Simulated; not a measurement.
Input:
A basis named .json is the Basis Set Exchange file of that set.

Input:
```yaml
crystal:
  periodic: [false, false, false]
  atoms:
    - {symbol: Sn, position_ang: [0.02705705, -0.00874175, -0.00653606]}
    - {symbol: O, position_ang: [1.83072166, -0.59148011, -0.44223963]}
    - {symbol: F, position_ang: [-0.75924037, -0.37420131, 1.63564268]}
    - {symbol: F, position_ang: [-1.01838471, 0.94852667, -1.20622937]}
basis:
  gaussian:
    orbitals: def2-TZVPPD.json
total_charge: 1
magnetization: {spin_polarized: true, initial_magnetization: 1}
correlation: {method: ccsd_t, electrons: outside_noble_gas}
```

**Question.** Which total energy does the run end on?

**Answer.** -487.69078 Eh (CCSD(T)/def2-TZVPPD). The basis has 176 functions.
